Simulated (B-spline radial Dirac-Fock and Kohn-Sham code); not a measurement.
**Form factor and incoherent scattering function of U²³⁺**

System: the U²³⁺ ion, configuration 1s2 2s2 2p6 3s2 3p6 3d10 4s2 4p6 4d10 4f14 5s2 5p6 5d1.

Input of the calculation (task.json; shells as n, l, electrons):

```json
{"items": [{
  "Z": 92,
  "q": 23,
  "cfg": [[1, 0, 2], [2, 0, 2], [2, 1, 6], [3, 0, 2], [3, 1, 6], [3, 2, 10], [4, 0, 2], [4, 1, 6], [4, 2, 10], [4, 3, 14], [5, 0, 2], [5, 1, 6], [5, 2, 1]],
  "A": 238,
  "rrms": 5.8571,
  "do": ["scatter"],
  "s": [0.0, 0.05, 0.1, 0.15, 0.2, 0.25, 0.3, 0.35, 0.4, 0.45, 0.5, 0.6, 0.7, 0.8, 0.9, 1.0, 1.1, 1.2, 1.4, 1.6, 1.8, 2.0, 2.5, 3.0, 3.5, 4.0, 5.0, 6.0],
  "pz": [0, 0.1, 0.2, 0.3, 0.4, 0.5, 0.6, 0.8, 1.0, 1.2, 1.4, 1.6, 1.8, 2.0, 2.5, 3.0, 4.0, 5.0, 7.0, 10.0, 15.0, 20.0, 30.0, 40.0, 60.0, 100.0],
  "hv_scatter": [2000, 8047.8, 10000, 17479.3, 20000, 30000, 200000, 1000000]
}]}
```

Run with: `python xray_run.py task.json out`

The computed values come from an atomic code on a B-spline grid: Dirac-Fock densities. f₀ is the Fourier transform of the spherical electron density, S the Waller-Hartree incoherent function, and s = sin θ/λ. The electron scattering factor follows from the Mott-Bethe formula f_e = 0.023934 Å⁻¹·(Z − f₀)/s².

| s (Å⁻¹) | f₀ | S | f_e (Å) |
| --- | --- | --- | --- |
| 0 | 69.000 | 0.000 | – |
| 0.05 | 68.822 | 0.154 | 221.898 |
| 0.1 | 68.293 | 0.606 | 56.740 |
| 0.15 | 67.430 | 1.327 | 26.136 |
| 0.2 | 66.258 | 2.277 | 15.403 |
| 0.25 | 64.812 | 3.404 | 10.412 |
| 0.3 | 63.131 | 4.659 | 7.677 |
| 0.35 | 61.259 | 5.995 | 6.006 |
| 0.4 | 59.242 | 7.375 | 4.900 |
| 0.45 | 57.125 | 8.773 | 4.122 |
| 0.5 | 54.949 | 10.170 | 3.547 |
| 0.6 | 50.569 | 12.924 | 2.754 |
| 0.7 | 46.340 | 15.591 | 2.230 |
| 0.8 | 42.411 | 18.139 | 1.854 |
| 0.9 | 38.845 | 20.529 | 1.571 |
| 1 | 35.652 | 22.730 | 1.349 |
| 1.1 | 32.803 | 24.741 | 1.171 |
| 1.2 | 30.259 | 26.585 | 1.026 |
| 1.4 | 25.942 | 29.909 | 0.807 |
| 1.6 | 22.486 | 32.923 | 0.650 |
| 1.8 | 19.764 | 35.722 | 0.534 |
| 2 | 17.673 | 38.342 | 0.445 |
| 2.5 | 14.355 | 44.125 | 0.297 |
| 3 | 12.267 | 48.640 | 0.212 |
| 3.5 | 10.439 | 51.965 | 0.159 |
| 4 | 8.767 | 54.463 | 0.125 |
| 5 | 6.354 | 58.063 | 0.082 |
| 6 | 5.136 | 60.574 | 0.058 |

f₀ starts at the number of electrons, 69, and has fallen to half at s ≈ 1.04 Å⁻¹. The sum of ⟨r²⟩ over the electrons is 9.692 bohr². For an ion f_e diverges as s goes to zero, because of the net charge.
